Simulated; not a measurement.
Consider the redistribution: `C[O][Ge][OH]` + `[F][Ga]([F])[SH]` → `[OH][Ge][SH]` + `C[O][Ga]([F])[F]`.

Calculated with an electronic-structure code (gas phase, PBE0-D4/def2-TZVP geometries, no zero-point term in ΔE). CBS: MP2 limit from def2 TZ/QZ plus the TZ coupled-cluster correction, frozen cores. Functionals use def2-TZVPP. B3LYP here is the variant with VWN-RPA as its local correlation; programs differ in this. For Ga, Ge outer-core shells are correlated without core-valence functions, which leaves a few kJ/mol of doubt a bond. Scalar relativity is left out up to krypton. One conformer a species, not always the lowest.

```
             level  ΔE (kJ/mol)  difference from CCSD(T)/CBS
            PBE-D4         39.7                         -2.0
         r2SCAN-D4         41.1                         -0.6
           PBE0-D4         39.9                         -1.8
          B3LYP-D4         40.8                         -0.9
           ωB97X-V         44.1                          2.4
           ωB97M-V         44.7                          3.0
            B2PLYP         40.5                         -1.2
               PBE         39.3                         -2.4
            r2SCAN         41.0                         -0.7
              PBE0         39.5                         -2.2
             B3LYP         40.2                         -1.5
     HF/def2-TZVPP         37.9                         -3.8
    MP2/def2-TZVPP         39.7                         -2.0
SCS-MP2/def2-TZVPP         38.7                         -3.0
   CCSD/def2-TZVPP         39.1                         -2.6
CCSD(T)/def2-TZVPP         39.4                         -2.3
     HF/def2-QZVPP         37.2                         -4.5
    MP2/def2-QZVPP         40.7                         -1.0
SCS-MP2/def2-QZVPP         39.4                         -2.3
      HF/CBS(def2)         37.0                         -4.7
     MP2/CBS(def2)         42.0                          0.3
    CCSD/CBS(def2)         41.4                         -0.3
       CCSD(T)/CBS         41.7                            0
```

Largest T1 diagnostic among the species: 0.015.

CCSD(T)/CBS has its own doubt, a few kJ/mol and more with outer-core shells, so smaller differences from it don't rank the levels.

Wall-clock times of runs on species here (5 to 8 atoms): PBE-D4/def2-TZVPP single point (4 runs), 1.8 to 7 s each; B3LYP-D4/def2-TZVPP single point (4 runs), 2.7 to 11 s each; wB97X-V/def2-TZVPP single point (4 runs), 5.5 to 15 s each; MP2/def2-QZVPP single point (3 runs), 10 to 46 s each; PBE0-D4/def2-TZVP relaxation (4 runs), 18 s to 2 min each; PBE0-D4/def2-TZVP vibrational analysis (3 runs), 52 s to 5.2 min each. They ran on 2 to 4 threads of AMD EPYC 7R13 (where recorded). Some hosts were shared with other jobs. The program was a development build.
